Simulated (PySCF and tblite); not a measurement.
Values are calculated unless marked as measured or tabulated.
Dynamics report: rotation

System: C5H7BClF, numbered as in [CH3:1]/[CH:2]=[CH:3]\[CH:4]=[C:5](/[F:6])[BH:7][Cl:8].

Motion: rotation about the C3–C4 bond (torsion C2–C3–C4–C5 from -180° to -43°, rising). Geometries: GFN2-xTB; energies: PBE0/pcSseg-1 + D3(BJ); zero-point and thermal terms from GFN2-xTB harmonic modes (soft modes blended into free rotors). Rates follow Eyring's equation with the number of equivalent paths and no tunnelling. (PySCF 2.14 with density fitting, tblite 0.8.)

| point | symmetry | E(GFN2) kcal/mol | E(DFT) kcal/mol | ZPE change kcal/mol | lowest mode cm⁻¹ | dipole D |
| --- | --- | --- | --- | --- | --- | --- |
| start | Cs | 0.0 | 0.0 | 0.00 | 58 | 2.83 |
| saddle | C1 | 6.2 | 8.3 | -0.55 | 77i | 1.63 |
| end | C1 | 3.4 | 3.8 | 0.03 | 54 | 1.78 |

```json
{
 "Electronic barrier": "8.3 kcal/mol",
 "Barrier with zero-point energy": "7.8 kcal/mol",
 "ΔH‡ (298 K)": "7.3 kcal/mol",
 "ΔS‡ (298 K, symmetry apart)": "-3.1 cal/(mol K)",
 "Paths": "2 equivalent paths",
 "End point": "a different minimum",
 "Mean lifetime of the start against this motion at 298 K": "93 ns",
 "Cost": "3.3 min on 1 thread of Intel Xeon @ 2.50GHz (shared host) (rough), peak memory 0.84 GiB, launched as `OMP_NUM_THREADS=1 python ens_run.py task.json out`"
}
```

| T/K | ΔG‡ kcal/mol | k s⁻¹ | ΔG kcal/mol | k back s⁻¹ |
| --- | --- | --- | --- | --- |
| 150 | 8.0 | 16 | 4.1 | 6.7×10⁶ |
| 200 | 8.1 | 1.3×10⁴ | 4.1 | 2.1×10⁸ |
| 250 | 8.2 | 7.6×10⁵ | 4.2 | 1.7×10⁹ |
| 298 | 8.3 | 1.1×10⁷ | 4.2 | 6.6×10⁹ |
| 350 | 8.4 | 8.3×10⁷ | 4.2 | 1.9×10¹⁰ |
| 400 | 8.5 | 3.6×10⁸ | 4.3 | 4×10¹⁰ |
| 500 | 8.8 | 3×10⁹ | 4.3 | 1.2×10¹¹ |

ΔG and ΔG‡ leave out symmetry numbers and mirror images; rates count paths: 2 out, 1 back.
